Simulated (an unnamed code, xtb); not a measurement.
One start relaxed at several levels (xtb for GFN2-xTB, else the unnamed code in def2-TZVP with def2 ECPs; correlated levels with the program's default frozen cores; the unnamed code runs restricted): SbF3 (intended: SMILES [F][Sb]([F])[F]), every atom displaced at random, sigma 0.10 A.

```xyz
4

Sb     0.4166     0.4993     0.5266
F      0.7973    -1.0875     0.4137
F     -1.5780    -0.1793     0.4233
F      0.3641     0.7675    -1.3636
```
Charge 0, spin multiplicity 1.

MP2 started from a stationary point reached with PBE0/def2-TZVP with def2 ECPs. Bonds are judged by distance (1.2 times the sum of covalent radii, 1.32 for bridging hydrogen, 1.5 where pieces are held stiffly; atoms across a flat four-ring of two O, N, S or halogen bridges, and doubly bridged s-block atoms, are not joined).

```tsv
level	first stationary point	lowering from it (kcal/mol)	final structure	point group	F–Sb bonds (Å)	lowest mode (cm⁻¹)	rough cost (core-s, shared machine)
GFN2-xTB	minimum	0.0	same bonds	C3v	1.950	143	-
PBE	minimum	0.0	same bonds	C3v	1.918	183	60
PBE0	minimum	0.0	same bonds	C3v	1.886 to 1.887	198	100
MP2	minimum	0.0	same bonds	C3v	?	?	200 (from a pre-relaxed start)
```

### Question
Estimate the withheld MP2 entries.

### Answer

- MP2, F–Sb bonds (Å): 1.883
- MP2, lowest mode (cm⁻¹): 205
